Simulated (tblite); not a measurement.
A geometry optimisation, step by step.

Species: C3H9ClGeSi.
SMILES with atom numbers: `[CH2:1]=[CH:2][SiH2:3][CH2:4][GeH2:5][Cl:6]` (hydrogens: H7, H8 on C1; H9 on C2; H10, H11 on Si3; H12, H13 on C4; H14, H15 on Ge5)

Computed with GFN2-xTB (tblite), gas phase: L-BFGS steps from a force-field or distance-geometry start until the largest atomic force falls under 0.01 eV/Å. 13 of its 52 geometries are shown.

Step 0: E = -522.5928 eV, largest atomic force 1.130 eV/Å
```
atom  x, y, z in Å  |  force x, y, z in eV/Å
C1     -1.903    1.318   -0.604   -0.247   0.837  -0.099
C2     -1.263    1.068    0.521    0.241   0.120   0.327
Si3    -0.675   -0.649    0.939   -0.593  -0.345   0.851
C4      0.499   -1.247   -0.384    0.067  -1.102  -0.243
Ge5     2.062   -0.099   -0.445    0.524   0.399  -0.101
Cl6     3.132   -0.186    1.424   -0.277   0.064  -0.640
H7     -2.237    2.335   -0.827    0.013  -0.464  -0.188
H8     -2.119    0.537   -1.314   -0.070   0.137  -0.055
H9     -1.048    1.863    1.232   -0.147  -0.030  -0.230
H10    -0.013   -0.638    2.246    0.003  -0.017   0.041
H11    -1.848   -1.547    0.994    0.115  -0.002  -0.025
H12    -0.013   -1.255   -1.359    0.349  -0.134   0.351
H13     0.815   -2.287   -0.120   -0.262   0.675  -0.415
H14     1.618    1.360   -0.730    0.305  -0.342   0.125
H15     2.990   -0.564   -1.595   -0.018   0.204   0.300
```

Step 4: E = -522.7119 eV, largest atomic force 0.412 eV/Å
```
atom  x, y, z in Å  |  force x, y, z in eV/Å
C1     -1.905    1.341   -0.595    0.016  -0.018   0.009
C2     -1.257    1.068    0.525   -0.074   0.021   0.029
Si3    -0.703   -0.672    0.982    0.098   0.091  -0.098
C4      0.497   -1.265   -0.371    0.040   0.087   0.110
Ge5     2.079   -0.087   -0.458   -0.317  -0.245  -0.094
Cl6     3.110   -0.177    1.362    0.107   0.044   0.004
H7     -2.247    2.328   -0.855    0.001   0.098  -0.033
H8     -2.125    0.565   -1.310   -0.052  -0.006  -0.061
H9     -1.059    1.874    1.220    0.003   0.038   0.015
H10    -0.009   -0.641    2.265   -0.019  -0.034   0.134
H11    -1.857   -1.563    0.996   -0.154  -0.170   0.049
H12     0.012   -1.273   -1.345   -0.014  -0.003   0.007
H13     0.808   -2.282   -0.153    0.055  -0.099  -0.026
H14     1.653    1.333   -0.718    0.119   0.135  -0.003
H15     2.998   -0.540   -1.568    0.189   0.061  -0.043
```

Step 8: E = -522.7294 eV, largest atomic force 0.200 eV/Å
```
atom  x, y, z in Å  |  force x, y, z in eV/Å
C1     -1.907    1.347   -0.597   -0.028   0.000  -0.029
C2     -1.266    1.072    0.529   -0.028  -0.024   0.000
Si3    -0.709   -0.673    0.990   -0.079  -0.025   0.037
C4      0.493   -1.273   -0.361   -0.068  -0.040  -0.001
Ge5     2.058   -0.104   -0.474    0.168   0.109   0.009
Cl6     3.119   -0.169    1.342    0.039   0.010  -0.034
H7     -2.246    2.337   -0.864    0.050   0.018   0.027
H8     -2.134    0.574   -1.315   -0.021   0.012   0.004
H9     -1.062    1.882    1.220   -0.017  -0.023  -0.010
H10    -0.015   -0.648    2.284   -0.096  -0.023  -0.033
H11    -1.869   -1.584    1.003    0.085   0.033   0.033
H12     0.015   -1.277   -1.336   -0.109  -0.008  -0.024
H13     0.813   -2.292   -0.162    0.016  -0.062   0.053
H14     1.681    1.342   -0.716    0.049   0.003  -0.020
H15     3.026   -0.525   -1.566    0.039   0.021  -0.013
```

Step 13: E = -522.7381 eV, largest atomic force 0.131 eV/Å
```
atom  x, y, z in Å  |  force x, y, z in eV/Å
C1     -1.913    1.350   -0.600   -0.001   0.014  -0.002
C2     -1.281    1.066    0.529   -0.003   0.004  -0.022
Si3    -0.721   -0.676    0.992    0.037  -0.031  -0.020
C4      0.488   -1.279   -0.358    0.059   0.015  -0.031
Ge5     2.073   -0.100   -0.481   -0.063  -0.052  -0.027
Cl6     3.140   -0.161    1.327    0.038  -0.005   0.020
H7     -2.231    2.348   -0.862    0.018  -0.006   0.008
H8     -2.147    0.582   -1.319   -0.029   0.011  -0.018
H9     -1.070    1.877    1.216   -0.009  -0.023   0.016
H10    -0.046   -0.658    2.292   -0.021   0.006   0.032
H11    -1.864   -1.596    1.018   -0.028  -0.031  -0.002
H12    -0.011   -1.285   -1.328    0.043  -0.015   0.071
H13     0.814   -2.302   -0.155   -0.039   0.125  -0.002
H14     1.711    1.351   -0.722    0.011  -0.006  -0.019
H15     3.054   -0.510   -1.570   -0.014  -0.006  -0.004
```

Step 17: E = -522.7403 eV, largest atomic force 0.065 eV/Å
```
atom  x, y, z in Å  |  force x, y, z in eV/Å
C1     -1.915    1.351   -0.601    0.004  -0.009  -0.003
C2     -1.284    1.062    0.527   -0.002  -0.017   0.005
Si3    -0.721   -0.680    0.991   -0.031   0.023   0.023
C4      0.492   -1.272   -0.358   -0.032   0.032   0.040
Ge5     2.074   -0.102   -0.486    0.038   0.027   0.018
Cl6     3.150   -0.160    1.323   -0.002  -0.010  -0.025
H7     -2.224    2.352   -0.861   -0.002   0.013   0.002
H8     -2.156    0.587   -1.323   -0.011   0.014  -0.011
H9     -1.074    1.870    1.218    0.002  -0.022   0.003
H10    -0.059   -0.659    2.298   -0.009   0.005   0.013
H11    -1.865   -1.603    1.021    0.008  -0.014  -0.021
H12    -0.013   -1.289   -1.320    0.012   0.022  -0.046
H13     0.812   -2.291   -0.150    0.044  -0.035   0.032
H14     1.721    1.350   -0.727   -0.003  -0.003  -0.015
H15     3.057   -0.509   -1.572   -0.016  -0.027  -0.016
```

Step 21: E = -522.7423 eV, largest atomic force 0.051 eV/Å
```
atom  x, y, z in Å  |  force x, y, z in eV/Å
C1     -1.916    1.353   -0.605   -0.015   0.017   0.019
C2     -1.290    1.055    0.524   -0.032  -0.002   0.014
Si3    -0.730   -0.682    0.998    0.011  -0.018  -0.024
C4      0.491   -1.262   -0.350    0.042  -0.029  -0.003
Ge5     2.081   -0.099   -0.488   -0.017  -0.001   0.003
Cl6     3.164   -0.163    1.314    0.005   0.000  -0.009
H7     -2.216    2.359   -0.857   -0.001   0.003  -0.003
H8     -2.170    0.597   -1.332    0.024   0.013   0.017
H9     -1.077    1.856    1.222   -0.002   0.019  -0.024
H10    -0.077   -0.659    2.311   -0.014   0.005  -0.010
H11    -1.864   -1.617    1.016   -0.006  -0.014  -0.012
H12    -0.007   -1.286   -1.319    0.017   0.015   0.036
H13     0.820   -2.278   -0.136    0.006  -0.007   0.005
H14     1.730    1.351   -0.739    0.006   0.025  -0.006
H15     3.055   -0.517   -1.580   -0.025  -0.025  -0.002
```

Step 26: E = -522.7439 eV, largest atomic force 0.031 eV/Å
```
atom  x, y, z in Å  |  force x, y, z in eV/Å
C1     -1.921    1.358   -0.603    0.003  -0.006  -0.003
C2     -1.302    1.050    0.526    0.021   0.016  -0.004
Si3    -0.736   -0.688    0.997   -0.014   0.024  -0.003
C4      0.500   -1.260   -0.340   -0.010   0.012   0.018
Ge5     2.084   -0.095   -0.490    0.012   0.007   0.006
Cl6     3.178   -0.165    1.304    0.012   0.014   0.000
H7     -2.211    2.367   -0.854   -0.006   0.003   0.011
H8     -2.174    0.608   -1.335   -0.004  -0.010  -0.001
H9     -1.081    1.852    1.220   -0.011   0.006   0.020
H10    -0.096   -0.656    2.316   -0.009  -0.003  -0.012
H11    -1.864   -1.632    1.006    0.005  -0.002  -0.016
H12     0.005   -1.280   -1.309   -0.004  -0.031  -0.003
H13     0.831   -2.274   -0.123    0.010  -0.016  -0.014
H14     1.740    1.357   -0.750    0.010  -0.007   0.006
H15     3.042   -0.532   -1.587   -0.014  -0.006  -0.004
```

Step 30: E = -522.7446 eV, largest atomic force 0.027 eV/Å
```
atom  x, y, z in Å  |  force x, y, z in eV/Å
C1     -1.923    1.359   -0.603    0.008   0.011   0.005
C2     -1.303    1.052    0.527   -0.004  -0.002   0.002
Si3    -0.741   -0.687    0.995    0.012  -0.006  -0.005
C4      0.503   -1.259   -0.334    0.000  -0.016  -0.022
Ge5     2.086   -0.093   -0.489   -0.007  -0.020   0.015
Cl6     3.187   -0.162    1.301    0.007   0.014  -0.008
H7     -2.211    2.370   -0.851   -0.016  -0.008  -0.006
H8     -2.176    0.610   -1.336    0.007   0.013   0.014
H9     -1.085    1.853    1.224   -0.007  -0.003  -0.005
H10    -0.106   -0.656    2.316    0.000  -0.001   0.015
H11    -1.862   -1.638    0.998   -0.007   0.008  -0.016
H12     0.009   -1.286   -1.304   -0.004  -0.005  -0.009
H13     0.837   -2.274   -0.121    0.002   0.014   0.021
H14     1.747    1.359   -0.753    0.005   0.001   0.005
H15     3.034   -0.540   -1.591    0.003  -0.001  -0.007
```

Step 34: E = -522.7450 eV, largest atomic force 0.041 eV/Å
```
atom  x, y, z in Å  |  force x, y, z in eV/Å
C1     -1.922    1.363   -0.601   -0.014  -0.006   0.003
C2     -1.304    1.053    0.528   -0.004  -0.003   0.007
Si3    -0.742   -0.687    0.993    0.001  -0.004   0.007
C4      0.504   -1.261   -0.333   -0.002   0.009   0.009
Ge5     2.087   -0.095   -0.487    0.008   0.016  -0.037
Cl6     3.197   -0.155    1.296    0.006   0.001   0.003
H7     -2.216    2.372   -0.849   -0.006   0.012   0.004
H8     -2.176    0.614   -1.334    0.008  -0.009  -0.014
H9     -1.090    1.853    1.227    0.008   0.001   0.010
H10    -0.115   -0.656    2.318   -0.004  -0.006  -0.006
H11    -1.863   -1.640    0.986   -0.001   0.019  -0.008
H12     0.011   -1.292   -1.303    0.006  -0.007  -0.008
H13     0.843   -2.273   -0.114   -0.007  -0.011   0.016
H14     1.754    1.359   -0.753   -0.002  -0.016   0.006
H15     3.027   -0.547   -1.596    0.002   0.004   0.008
```

Step 38: E = -522.7454 eV, largest atomic force 0.033 eV/Å
```
atom  x, y, z in Å  |  force x, y, z in eV/Å
C1     -1.925    1.365   -0.599    0.001   0.002   0.000
C2     -1.306    1.054    0.530   -0.004   0.008  -0.005
Si3    -0.742   -0.687    0.992   -0.004   0.012  -0.011
C4      0.505   -1.261   -0.332    0.011  -0.009   0.000
Ge5     2.089   -0.095   -0.491   -0.002  -0.019   0.027
Cl6     3.205   -0.150    1.292   -0.009  -0.004  -0.019
H7     -2.220    2.374   -0.846    0.000  -0.015   0.011
H8     -2.174    0.616   -1.335    0.004   0.008   0.005
H9     -1.092    1.853    1.231   -0.004  -0.005  -0.002
H10    -0.122   -0.659    2.319    0.003  -0.008   0.001
H11    -1.864   -1.637    0.976   -0.012   0.006  -0.002
H12     0.015   -1.299   -1.303    0.014  -0.005   0.019
H13     0.845   -2.272   -0.105   -0.007   0.012   0.001
H14     1.758    1.357   -0.752   -0.012   0.017  -0.010
H15     3.025   -0.550   -1.598    0.022   0.000  -0.015
```

Step 42: E = -522.7457 eV, largest atomic force 0.021 eV/Å
```
atom  x, y, z in Å  |  force x, y, z in eV/Å
C1     -1.928    1.367   -0.597    0.013   0.004  -0.002
C2     -1.308    1.056    0.531    0.012  -0.003   0.001
Si3    -0.744   -0.684    0.989   -0.001  -0.011   0.004
C4      0.509   -1.262   -0.328   -0.001   0.001   0.009
Ge5     2.092   -0.097   -0.493    0.005   0.012  -0.017
Cl6     3.212   -0.145    1.284    0.008  -0.010   0.014
H7     -2.226    2.375   -0.841   -0.010   0.010  -0.001
H8     -2.170    0.619   -1.336   -0.007   0.001   0.003
H9     -1.096    1.852    1.235   -0.014   0.009   0.000
H10    -0.129   -0.663    2.320   -0.001  -0.006  -0.008
H11    -1.869   -1.632    0.964   -0.007   0.004   0.001
H12     0.022   -1.308   -1.300   -0.002   0.000  -0.002
H13     0.846   -2.271   -0.094    0.012  -0.012   0.007
H14     1.759    1.357   -0.753   -0.009  -0.011  -0.014
H15     3.026   -0.554   -1.603    0.001   0.009   0.004
```

Step 47: E = -522.7461 eV, largest atomic force 0.021 eV/Å
```
atom  x, y, z in Å  |  force x, y, z in eV/Å
C1     -1.928    1.371   -0.595   -0.013   0.002   0.002
C2     -1.308    1.059    0.532   -0.007   0.006  -0.002
Si3    -0.746   -0.684    0.986    0.004   0.003  -0.003
C4      0.514   -1.264   -0.323    0.004  -0.009  -0.008
Ge5     2.096   -0.098   -0.497   -0.006  -0.011   0.017
Cl6     3.221   -0.145    1.279   -0.004  -0.002  -0.005
H7     -2.235    2.378   -0.834    0.007   0.001   0.000
H8     -2.168    0.624   -1.335    0.003   0.004  -0.004
H9     -1.104    1.854    1.240    0.004   0.000   0.003
H10    -0.137   -0.671    2.319    0.001  -0.003   0.007
H11    -1.877   -1.625    0.951    0.002   0.002   0.001
H12     0.029   -1.317   -1.296    0.000  -0.006   0.003
H13     0.851   -2.272   -0.080    0.011   0.010  -0.004
H14     1.757    1.354   -0.761   -0.004  -0.003  -0.009
H15     3.030   -0.555   -1.608   -0.003   0.007   0.003
```

Step 51: E = -522.7462 eV, largest atomic force 0.009 eV/Å
```
atom  x, y, z in Å  |  force x, y, z in eV/Å
C1     -1.930    1.372   -0.594    0.006   0.001   0.001
C2     -1.308    1.060    0.533   -0.002  -0.006   0.004
Si3    -0.746   -0.684    0.985    0.001   0.000   0.002
C4      0.516   -1.266   -0.322   -0.006   0.003   0.005
Ge5     2.096   -0.099   -0.496   -0.003   0.005  -0.006
Cl6     3.223   -0.145    1.277   -0.001   0.001   0.004
H7     -2.236    2.380   -0.833    0.000   0.003  -0.001
H8     -2.167    0.626   -1.336   -0.001   0.005   0.000
H9     -1.106    1.854    1.242    0.002  -0.003  -0.003
H10    -0.139   -0.674    2.320   -0.003   0.001  -0.005
H11    -1.879   -1.622    0.948    0.008   0.004   0.001
H12     0.031   -1.322   -1.295    0.002  -0.009  -0.002
H13     0.856   -2.272   -0.076    0.002  -0.003  -0.002
H14     1.755    1.351   -0.766   -0.003   0.000   0.001
H15     3.030   -0.553   -1.608    0.001  -0.001   0.000
```

Task: Summarise the path.

Result: The energy falls by 3.54 kcal/mol from step 0 to step 51; nine tenths of that is first reached at step 9. It falls at every step. The largest force goes from 1.130 to 0.009 eV/Å. Among the bonds Ge5–Cl6 changes most, from 2.155 to 2.102 Å; the atoms move by 0.096 Å rms after alignment.

The cost below is that of the whole relaxation. Hardware: one thread of an Arm Neoverse N1 (shared host). Cost: 0.66 s of wall time.
